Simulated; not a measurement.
Initial-state core-level shifts of the seaborgium ion Sg3+ when its valence configuration changes from [Rn] 5f14 6d3. Method: scalar-relativistic Kohn-Sham, r2SCAN, spin-polarised, spherical densities, finite nucleus; open shells are filled with parallel spins first (spin-orbit coupling, left out, can overturn this in heavy ions); meta-GGA in the generalised Kohn-Sham scheme; Fermi nuclear charge, rms radius 5.97 fm (estimated from 0.836 A^(1/3) + 0.57 fm); computed with a radial shooting solver on a logarithmic mesh with Libxc functionals. Shifts are changes of the shell-averaged eigenvalues in eV (positive: less bound); the change of the density at the nucleus, which sets a Mossbauer isomer shift, is in e/bohr^3, on a base of 2.34e+07.

valence                1s       4s       5s       5d  density at nucleus
5f14 6d2 7p1       -4.239   -4.267   -4.251   -4.261                 +45
5f12 6d3 7s2      -20.088  -21.825  -20.947  -19.286               +3455
5f12 6d5          -14.837  -16.483  -15.683  -14.005                +781
5f13.5 6d3 7s0.5   -4.847   -5.268   -5.088   -4.711                +819
5f13 6d2 7p2      -15.981  -16.833  -16.422  -15.626                +491
5f13 6d3 7p1      -11.711  -12.539  -12.158  -11.362                +427
5f13 6d3 7s1       -9.779  -10.632  -10.247   -9.468               +1697
5f13 6d4           -7.359   -8.159   -7.802   -7.005                +382
5f13.5 6d3 7p0.5   -5.827   -6.236   -6.059   -5.674                +207

Cost: 10 timed runs behind this took 0.43 to 0.49 s of wall time each (median 0.46 s), on one thread (processor not recorded).
